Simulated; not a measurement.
Consider the redistribution: `[SiH3][SiH2]BC=S` + `N[SiH](O)S` → `S=CBS` + `N[SiH](O)[SiH2][SiH3]`.

Isolated molecules relaxed with PBE0-D4/def2-TZVP; ΔE leaves out vibrations. CCSD(T)/CBS is the MP2 limit (def2-TZVPP, def2-QZVPP) plus CCSD(T) − MP2 in def2-TZVPP, frozen cores. This one scheme is used for every species. Functionals use def2-TZVPP. B3LYP here is the variant with VWN-RPA as its local correlation; programs differ in this. Each species was taken in one conformer, which may not be the lowest. Close contacts that the SMILES don't draw, and that count in the energies: S···B 2.18 Å in `[SiH3][SiH2]BC=S`.

```json
{"level": "r2SCAN-D4", "ΔE (kcal/mol)": "-0.7", "difference from CCSD(T)/CBS": "3.0"}
{"level": "B2PLYP", "ΔE (kcal/mol)": "-4.1", "difference from CCSD(T)/CBS": "-0.4"}
{"level": "B3LYP", "ΔE (kcal/mol)": "-4.9", "difference from CCSD(T)/CBS": "-1.2"}
{"level": "CCSD/def2-TZVPP", "ΔE (kcal/mol)": "-5.2", "difference from CCSD(T)/CBS": "-1.5"}
{"level": "CCSD(T)/def2-TZVPP", "ΔE (kcal/mol)": "-4.5", "difference from CCSD(T)/CBS": "-0.8"}
{"level": "HF/def2-QZVPP", "ΔE (kcal/mol)": "-6.6", "difference from CCSD(T)/CBS": "-2.9"}
{"level": "MP2/def2-QZVPP", "ΔE (kcal/mol)": "-2.2", "difference from CCSD(T)/CBS": "1.5"}
{"level": "SCS-MP2/def2-QZVPP", "ΔE (kcal/mol)": "-4.1", "difference from CCSD(T)/CBS": "-0.4"}
{"level": "HF/CBS(def2)", "ΔE (kcal/mol)": "-6.5", "difference from CCSD(T)/CBS": "-2.8"}
{"level": "CCSD/CBS(def2)", "ΔE (kcal/mol)": "-4.5", "difference from CCSD(T)/CBS": "-0.8"}
{"level": "CCSD(T)/CBS", "ΔE (kcal/mol)": "-3.7", "difference from CCSD(T)/CBS": "0"}
```

Largest T1 diagnostic among the species: 0.020.

In def2-TZVPP, CCSD(T) changes the Hartree–Fock value by +2.3 kcal/mol (the triples alone add +0.8 kcal/mol) and MP2 changes it by +4.0 kcal/mol.

CCSD(T)/CBS has its own doubt, a few kJ/mol and more with outer-core shells, so smaller differences from it don't rank the levels.

Wall-clock times of runs on species here (7 to 14 atoms): PBE0-D4/def2-TZVPP single point (4 runs), 2.4 to 4.4 s each on 2 to 4 threads, plus one NVIDIA H100 GPU for one of the runs; CCSD(T)/def2-QZVPP single point, 24 s on one NVIDIA H100 GPU, with 2 threads; PBE0-D4/def2-TZVP relaxation (4 runs), 20 to 66 s each on 2 to 4 threads, plus one NVIDIA H100 GPU for one of the runs; PBE0-D4/def2-TZVP vibrational analysis, 2.4 min on 2 threads. They ran on various AMD EPYC and Arm Neoverse processors. The hosts and some GPUs were shared, and the program was a development build.
